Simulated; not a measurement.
Reactions of `CC(=O)CC(=O)C(C)C`.

Program: an electronic-structure code. Geometries: PBE0-D4/def2-TZVP. ΔE: electronic, gas phase. CCSD(T)/CBS adds triple-zeta CCSD(T) − MP2 to the extrapolated MP2 energy (def2 sets, frozen cores). This one scheme is used for every species. DFT in def2-TZVPP. def2 core potentials past Kr. For In, Zr outer-core shells are correlated without core-valence functions, which leaves a few kJ/mol of doubt a bond. Each species was taken in one conformer, which may not be the lowest.

```json
{"reaction": "`CC(=O)CC(=O)C(C)C` + `C[CH](C)[InH2]` → `C[CH](C)[InH][CH](C)C` + `CC(=O)CC=O`", "PBE0-D4 (kJ/mol)": "42", "MP2/CBS(def2) (kJ/mol)": "28", "B2PLYP (kJ/mol)": "34", "PBE-D4 (kJ/mol)": "37"}
{"reaction": "`CC(=O)CC(=O)C(C)C` + `[F][AlH][NH][SiH3]` → `C[N]([SiH3])[AlH][F]` + `CCC(=O)CC(C)=O`", "PBE0-D4 (kJ/mol)": "46", "MP2/CBS(def2) (kJ/mol)": "55", "B2PLYP (kJ/mol)": "47", "PBE-D4 (kJ/mol)": "43"}
{"reaction": "`CC(=O)CC(=O)C(C)C` + CH₄ → `CC(=O)C(C)C` + acetone", "PBE0-D4 (kJ/mol)": "11", "MP2/CBS(def2) (kJ/mol)": "13", "B2PLYP (kJ/mol)": "8", "PBE-D4 (kJ/mol)": "15"}
{"reaction": "`CC(=O)CC(=O)C(C)C` + `C[O][Zr]([NH2])([Cl])[O]C` → `C[O][Zr]([Cl])([NH]C(C)C)[O]C` + `CC(=O)CC=O`", "PBE0-D4 (kJ/mol)": "54", "MP2/CBS(def2) (kJ/mol)": "55", "B2PLYP (kJ/mol)": "53", "PBE-D4 (kJ/mol)": "52"}
{"reaction": "`CC(=O)CC(=O)C(C)C` + `CBO` → `CBOC(C)=O` + `CC(=O)C(C)C`", "PBE0-D4 (kJ/mol)": "-10", "MP2/CBS(def2) (kJ/mol)": "-4", "B2PLYP (kJ/mol)": "-14", "PBE-D4 (kJ/mol)": "-7"}
{"reaction": "`CC(=O)CC(=O)C(C)C` + `BO` → `BOC(C)=O` + `CC(=O)C(C)C`", "PBE0-D4 (kJ/mol)": "-8", "MP2/CBS(def2) (kJ/mol)": "-2", "B2PLYP (kJ/mol)": "-13", "PBE-D4 (kJ/mol)": "-5"}
{"reaction": "`CC(=O)CC(=O)C(C)C` → `CCC(=O)/C=C(\\O)CC`", "PBE0-D4 (kJ/mol)": "-28", "MP2/CBS(def2) (kJ/mol)": "-17", "B2PLYP (kJ/mol)": "-21", "PBE-D4 (kJ/mol)": "-31"}
{"reaction": "`CC(=O)CC(=O)C(C)C` + `CB(O)S` → `COB(C)S` + `CCC(=O)CC(C)=O`", "PBE0-D4 (kJ/mol)": "48", "MP2/CBS(def2) (kJ/mol)": "57", "B2PLYP (kJ/mol)": "45", "PBE-D4 (kJ/mol)": "46"}
```

(1) Give the CCSD(T)/CBS values in the same order. (An estimate is asked.)

Largest T1 diagnostic: 0.016, for `C[O][Zr]([NH2])([Cl])[O]C`.

## Answers

(1) Computed: 32, 52, 11, 52, -7, -5, -13, 52 kJ/mol.

Wall-clock times of runs on species here (5 to 24 atoms): PBE-D4/def2-TZVPP single point (19 runs), 0.3 to 20 s each on 2 to 4 threads, plus one NVIDIA H100 GPU for 7 of the runs; PBE0-D4/def2-TZVPP single point (19 runs), 0.25 to 19 s each on 2 to 4 threads, plus one NVIDIA H100 GPU for 7 of the runs; CCSD(T)/def2-TZVPP single point (19 runs), 0.55 s to 8.8 min each on 2 to 4 threads, plus one NVIDIA H100 GPU for 8 of the runs; PBE0-D4/def2-TZVP vibrational analysis (12 runs), 1.7 s to 10 min each on 2 to 4 threads, plus one NVIDIA H100 GPU for one of the runs. They ran on various AMD EPYC, Arm Neoverse and Intel Xeon processors (where recorded). Some hosts and some GPUs were shared with other jobs. The program was a development build.
